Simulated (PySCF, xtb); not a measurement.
Si(H)(Me)2(Cl) (C2H7ClSi), SMILES C[SiH](C)Cl.

GFN2-xTB (xtb) at its own geometry gives an orbital gap of 6.34 eV and a dipole moment of 2.25 D.

The structure is a stationary point at r2SCAN-D4/def2-SVP.

What does CAM-B3LYP/def2-TZVP in PySCF give? (An estimate is asked for; the answer gives what the named calculation found.)

gap 11.69 eV (levels -9.89 and 1.80 eV), dipole 2.15 D.
